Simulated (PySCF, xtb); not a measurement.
C4H3BrClF, SMILES C=C=C(Cl)[C@H](F)Br.

xtb 6.7.1 with GFN2-xTB at its own geometry gives an orbital gap of 4.00 eV and a dipole moment of 3.80 D.

Geometry: B3LYP-D3(BJ)/def2-SVP. The structure was generated by enumeration; whether it is a known compound was not checked. The values are those of a single conformer.

Task: What does B3LYP/def2-TZVP run with PySCF give? (An estimate is asked for; the answer gives what the named calculation found.)

Result: gap 5.85 eV (levels -7.48 and -1.63 eV), dipole 2.05 D.
